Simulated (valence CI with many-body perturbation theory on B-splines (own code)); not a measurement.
Values are calculated unless marked as measured or tabulated.
## A CI+MBPT run for Es92+

Level of theory: valence CI with perturbative core correlation (CI+MBPT): five valence electrons over a frozen Dirac-Fock core [He], a basis of 9 s, 9 p, 8 d, 6 f, 3 g, 1 h functions for each j, with the one-electron correlation potential Σ1 (screened to all orders), the two-electron term Σ2, the three-electron term Σ3, Breit, model QED; selected single and double excitations, second order for the rest (own B-spline code, finite nucleus).

Command, and the settings that its task file holds:

```sh
python run_cv.py task.json out
```

```
atom Es  Z=99  mass_number=252  rms_radius_fm=5.8505
core [He]
valence 2s2 2p3
avg = 1
basis = M
breit = 1
cap = 40000
capref = 1200
cscale = 1
de = 0.0
dress = 0
eps = 2e-08
h = 0.27
hh = 1
l2 = 3
lcore = 6
maxit = 60
n2 = 5
natural = 1
nlev = 45
nno = [5, 5, 5, 4, 2, 1]
nroot = 26
nsp = [4, 4, 3, 2, 1, 0]
pt2 = 1
qed = 1
rpa = 1
s1 = 1
s2 = 1
s3 = 1
screen = 1
tol = 2e-05
```

It took 3 min on 1 thread of Arm Neoverse V1 (shared host).

Log. The first blocks belong to the next ion, which gives the ionisation energy. Fields: 2J, parity (1 odd), roots, reference size, generating configurations, candidates as configurations/state functions, variational space P, stored matrix elements, Davidson steps; e2 is the range of second-order energies in hartree. The first line gives the box (bohr), its intervals, the orbitals and the steps of their self-consistent field. Window is the range of levels sought, series limit the energy at which the first omitted orbital would enter, core excitation an estimate of the first excitation out of the core, left out the lowest levels not solved, and shifts from estimates the range by which levels moved from their first estimate, all in cm⁻¹.

```
rmax 0.9 intervals 52 orbitals 63 references ['2s2 2p3', '2s 2p4', '2p5'] scf 2 t 0.5
2J=0 par=0 roots 2 ref 28 generators 3 cand 3355/4621 P 1972/2799 nnz 1e+06 it 4
2J=0 par=0 roots 2 ref 28 generators 3 cand 1409/1850 P 2234/3207 nnz 1.4e+06 it 4
   second order: generators 4 cand 1147/1442 e2 -0.00001 -0.00000
reference levels 591, estimated 348, window 187124453 1/cm; series limit 211423673, core excitation 919874369
2J=3 par=1 roots 17 ref 100 generators 12 cand 28113/192616 P 2120/7987 nnz 4.8e+06 it 5
2J=3 par=1 roots 17 ref 100 generators 15 cand 29648/214445 P 7451/40000 nnz 7.4e+07 it 6
   second order: generators 21 cand 29028/233818 e2 -0.00678 -0.00125
2J=5 par=1 roots 11 ref 85 generators 8 cand 27284/232378 P 1930/7998 nnz 5.6e+06 it 5
2J=5 par=1 roots 11 ref 85 generators 11 cand 28956/259996 P 6593/39995 nnz 8.1e+07 it 5
   second order: generators 16 cand 29835/304109 e2 -0.00611 -0.00339
2J=1 par=1 roots 12 ref 66 generators 10 cand 24084/104661 P 2873/8000 nnz 4e+06 it 5
2J=1 par=1 roots 12 ref 66 generators 13 cand 24847/114183 P 10510/40000 nnz 6.8e+07 it 5
   second order: generators 19 cand 21679/102345 e2 -0.00134 -0.00019
2J=5 par=0 roots 13 ref 67 generators 10 cand 29047/237676 P 2083/7991 nnz 5.5e+06 it 6
2J=5 par=0 roots 13 ref 67 generators 12 cand 29601/250790 P 6862/39990 nnz 8e+07 it 9
   second order: generators 18 cand 30416/306771 e2 -0.00691 -0.00282
2J=1 par=0 roots 13 ref 56 generators 11 cand 24178/104951 P 2912/7999 nnz 4.2e+06 it 5
2J=1 par=0 roots 13 ref 56 generators 13 cand 23993/108094 P 10652/39989 nnz 6.7e+07 it 8
   second order: generators 19 cand 21613/102414 e2 -0.00152 -0.00017
2J=3 par=0 roots 16 ref 77 generators 10 cand 28141/192837 P 2042/7998 nnz 5.5e+06 it 5
2J=3 par=0 roots 16 ref 77 generators 12 cand 28808/203368 P 7379/39999 nnz 7.5e+07 it 9
   second order: generators 19 cand 29667/234783 e2 -0.00595 -0.00224
2J=7 par=1 roots 6 ref 54 generators 5 cand 19298/180748 P 1892/8000 nnz 5e+06 it 5
2J=7 par=1 roots 6 ref 54 generators 6 cand 20695/201852 P 5836/39985 nnz 9.8e+07 it 5
   second order: generators 10 cand 22609/262352 e2 -0.00263 -0.00103
2J=7 par=0 roots 5 ref 35 generators 4 cand 16766/164715 P 1871/7997 nnz 5.2e+06 it 5
2J=7 par=0 roots 5 ref 35 generators 5 cand 18173/182041 P 5593/39988 nnz 1e+08 it 6
   second order: generators 8 cand 18700/212703 e2 -0.00154 -0.00067
2J=9 par=0 roots 2 ref 16 generators 2 cand 8636/75859 P 1759/7998 nnz 5.8e+06 it 5
2J=9 par=0 roots 2 ref 16 generators 2 cand 7645/70374 P 4331/31112 nnz 9.9e+07 it 5
   second order: generators 4 cand 9955/107836 e2 -0.00008 -0.00004
2J=9 par=1 roots 2 ref 22 generators 4 cand 18391/206765 P 1712/8000 nnz 5.7e+06 it 5
2J=9 par=1 roots 2 ref 22 generators 5 cand 18256/214458 P 5417/39990 nnz 1.2e+08 it 5
   second order: generators 6 cand 16087/196678 e2 -0.00059 -0.00022
left out: unestimated 224047182, estimated 218061285, shifts from estimates -188 to 133
operators 0.2
```

The Davidson iterations converged.

The last digits are not significant, and no measured levels were compared; by estimate large intervals hold to a few tenths of a per cent, small ones and those within an open d or f shell to about a per cent. Among the levels kept, up to 1500 cm⁻¹ of a level comes from second order outside the variational space, and about a tenth of that is noise between levels of different J, which matters for small intervals.

```
Valence energy                            : -6800.834 hartree
Ionisation energy                         : 31131 eV (NIST: 31100 ± 400 eV (theoretical))
Reference configurations for the orbitals : 2s2 2p3, 2s 2p4, 2p5
Radial orbitals                           : 63
Box radius                                : 0.9063 bohr
Largest variational space                 : 40000
Lowest levels                             : (2s^2 2p1/2^2 2p3/2) J=3/2 0, (2s^2 2p1/2 2p3/2^2) J=3/2 5715, (2s^2 2p1/2 2p3/2^2) J=5/2 5733, (2s^2 2p1/2 2p3/2^2) J=1/2 5823, (2s 2p1/2^2 2p3/2^2) J=5/2 6279, (2s 2p1/2^2 2p3/2^2) J=1/2 6443, (2s 2p1/2^2 2p3/2^2) J=3/2 6445, (2s^2 2p3/2^3) J=3/2 11565, (2s 2p1/2 2p3/2^3) J=3/2 [a] 12046, (2s 2p1/2 2p3/2^3) J=5/2 12088, (2s 2p1/2 2p3/2^3) J=1/2 12206, (2s 2p1/2 2p3/2^3) J=3/2 [b] 12207, (2p1/2^2 2p3/2^3) J=3/2 12830, (2s^2 2p1/2^2 3s) J=1/2 15443 eV
```

Levels are named by their leading jj configuration (3d3/2^4 stands for four electrons in 3d with j = 3/2), which in mixed levels can hold well under half, so a name can repeat and another be missing. Letters in brackets count levels of one name in rising energy.
